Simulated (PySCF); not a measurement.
C$_{8}$H$_{9}$, charge +1, singlet, geometry from GFN2-xTB (a state made from the parent by changing its charge); PBE0/STO-3G (PySCF).

Input for PySCF:
```python
from pyscf import gto, scf, dft

mol = gto.Mole()
mol.atom = '''
    C    -2.844643    0.046497    0.040606
    C    -1.484837    0.022256    0.022423
    C    -0.767213   -1.124167   -0.469410
    C     0.594768   -1.137059   -0.484735
    C     1.338648   -0.029430   -0.018316
    C     2.804917   -0.040427   -0.039321
    C     0.647402    1.107108    0.466270
    C    -0.712654    1.143383    0.491092
    H    -3.429111   -0.790144   -0.311220
    H    -3.389244    0.903722    0.406597
    H    -1.332657   -1.972902   -0.824465
    H     1.125854   -2.001671   -0.854636
    H     3.211639   -1.015491   -0.292124
    H     3.208882    0.298395    0.916414
    H     3.162100    0.687178   -0.774959
    H     1.221441    1.950962    0.820080
    H    -1.237232    2.010986    0.862656
'''
mol.basis = 'sto-3g'
mol.charge = 1
mol.spin = 0
mol.verbose = 4
mol.build()

mf = dft.RKS(mol)
mf.xc = 'pbe0'
mf.kernel()
```

What the program printed (banner, timings and long lists left out):

```
PySCF version 2.14.0

[INPUT] verbose = 4
[INPUT] num. atoms = 17
[INPUT] num. electrons = 56
[INPUT] charge = 1
[INPUT] spin (= nelec alpha-beta = 2S) = 0
[INPUT] symmetry False subgroup None
[INPUT] Mole.unit = angstrom
[INPUT] Symbol           X                Y                Z      unit          X                Y                Z       unit  Magmom
[INPUT]  1 C     -2.844643000000   0.046497000000   0.040606000000 AA   -5.375596192161   0.087866595614   0.076734219014 Bohr   0.0
[INPUT]  2 C     -1.484837000000   0.022256000000   0.022423000000 AA   -2.805935269621   0.042057744628   0.042373328891 Bohr   0.0
[INPUT]  3 C     -0.767213000000  -1.124167000000  -0.469410000000 AA   -1.449822449206  -2.124367748274  -0.887056340132 Bohr   0.0
[INPUT]  4 C      0.594768000000  -1.137059000000  -0.484735000000 AA    1.123948627655  -2.148730097472  -0.916016392991 Bohr   0.0
[INPUT]  5 C      1.338648000000  -0.029430000000  -0.018316000000 AA    2.529678097197  -0.055614639846  -0.034612223698 Bohr   0.0
[INPUT]  6 C      2.804917000000  -0.040427000000  -0.039321000000 AA    5.300524932137  -0.076395958038  -0.074305920944 Bohr   0.0
[INPUT]  7 C      0.647402000000   1.107108000000   0.466270000000 AA    1.223412472496   2.092130910315   0.881122600101 Bohr   0.0
[INPUT]  8 C     -0.712654000000   1.143383000000   0.491092000000 AA   -1.346720881576   2.160680725484   0.928029381965 Bohr   0.0
[INPUT]  9 H     -3.429111000000  -0.790144000000  -0.311220000000 AA   -6.480080640733  -1.493155758968  -0.588120564487 Bohr   0.0
[INPUT] 10 H     -3.389244000000   0.903722000000   0.406597000000 AA   -6.404742929325   1.707787072744   0.768356973070 Bohr   0.0
[INPUT] 11 H     -1.332657000000  -1.972902000000  -0.824465000000 AA   -2.518356747985  -3.728244450607  -1.558013049290 Bohr   0.0
[INPUT] 12 H      1.125854000000  -2.001671000000  -0.854636000000 AA    2.127555716246  -3.782609981484  -1.615027976194 Bohr   0.0
[INPUT] 13 H      3.211639000000  -1.015491000000  -0.292124000000 AA    6.069118120972  -1.918999871961  -0.552034354412 Bohr   0.0
[INPUT] 14 H      3.208882000000   0.298395000000   0.916414000000 AA    6.063908146047   0.563884826940   1.731771476717 Bohr   0.0
[INPUT] 15 H      3.162100000000   0.687178000000  -0.774959000000 AA    5.975502978487   1.298578218826  -1.464460267767 Bohr   0.0
[INPUT] 16 H      1.221441000000   1.950962000000   0.820080000000 AA    2.308188967315   3.686783859434   1.549726600233 Bohr   0.0
[INPUT] 17 H     -1.237232000000   2.010986000000   0.862656000000 AA   -2.338029632548   3.800212780335   1.630183579713 Bohr   0.0

nuclear repulsion = 332.638379790246
number of shells = 33
number of NR pGTOs = 147
number of NR cGTOs = 49
basis = sto-3g
ecp = {}

******** <class 'pyscf.dft.rks.RKS'> ********
method = RKS
initial guess = minao
damping factor = 0
level_shift factor = 0
DIIS = <class 'pyscf.scf.diis.CDIIS'>
diis_start_cycle = 1
diis_space = 8
diis_damp = 0
SCF conv_tol = 1e-09
SCF conv_tol_grad = None
SCF max_cycles = 50
direct_scf = True
direct_scf_tol = 1e-13
XC library pyscf.dft.libxc version 7.1.2
    S. Lehtola, C. Steigemann, M. J. T. Oliveira, and M. A. L. Marques,  SoftwareX 7, 1–5 (2018)
XC functionals = pbe0
    C. Adamo and V. Barone,  J. Chem. Phys. 110, 6158 (1999)
    M. Ernzerhof and G. E. Scuseria,  J. Chem. Phys. 110, 5029 (1999)
radial grids:
    Treutler-Ahlrichs [JCP 102, 346 (1995); DOI:10.1063/1.469408] (M4) radial grids

becke partition: Becke, JCP 88, 2547 (1988); DOI:10.1063/1.454033
pruning grids: <function nwchem_prune>
grids dens level: 3
symmetrized grids: False
atomic radii adjust function: <function treutler_atomic_radii_adjust>
small_rho_cutoff = 0
Set gradient conv threshold to 3.16228e-05
Initial guess from minao.
tot grids = 201216
init E= -307.528124698902
  HOMO = -0.270768555720774  LUMO = -0.134408504357665  gap/eV = 3.71055
cycle= 1 E= -305.900201834601  delta_E= 1.63  |g|= 0.213  |ddm|= 5.56
  HOMO = -0.427819759552696  LUMO = -0.297594948947925  gap/eV = 3.54360
cycle= 2 E= -305.891609875895  delta_E= 0.00859  |g|= 0.264  |ddm|= 0.671
  HOMO = -0.439405036078033  LUMO = -0.269730055831136  gap/eV = 4.61709
cycle= 3 E= -305.915061982703  delta_E= -0.0235  |g|= 0.0831  |ddm|= 0.46
  HOMO = -0.434378343482936  LUMO = -0.268066904310356  gap/eV = 4.52556
cycle= 4 E= -305.917398043121  delta_E= -0.00234  |g|= 0.0257  |ddm|= 0.143
  HOMO = -0.433140662486039  LUMO = -0.267472171989057  gap/eV = 4.50807
cycle= 5 E= -305.917605956627  delta_E= -0.000208  |g|= 0.00644  |ddm|= 0.0389
  HOMO = -0.434056301308444  LUMO = -0.267930312240108  gap/eV = 4.52052
cycle= 6 E= -305.917619653803  delta_E= -1.37e-05  |g|= 0.00157  |ddm|= 0.00978
  HOMO = -0.43411024427447  LUMO = -0.268029444837059  gap/eV = 4.51929
cycle= 7 E= -305.917620412242  delta_E= -7.58e-07  |g|= 0.000413  |ddm|= 0.00228
  HOMO = -0.434135338057651  LUMO = -0.2680414272231  gap/eV = 4.51965
cycle= 8 E= -305.917620462828  delta_E= -5.06e-08  |g|= 8.42e-05  |ddm|= 0.000587
  HOMO = -0.434115174110794  LUMO = -0.268025944390867  gap/eV = 4.51952
cycle= 9 E= -305.917620465553  delta_E= -2.73e-09  |g|= 2.38e-05  |ddm|= 0.000153
  HOMO = -0.434117529135013  LUMO = -0.268024574758955  gap/eV = 4.51962
cycle= 10 E= -305.917620465742  delta_E= -1.89e-10  |g|= 8.33e-06  |ddm|= 4.19e-05
  HOMO = -0.434117526671493  LUMO = -0.268025623776361  gap/eV = 4.51959
Extra cycle  E= -305.917620465735  delta_E= 6.82e-12  |g|= 9.65e-06  |ddm|= 2.36e-05
converged SCF energy = -305.917620465735
```
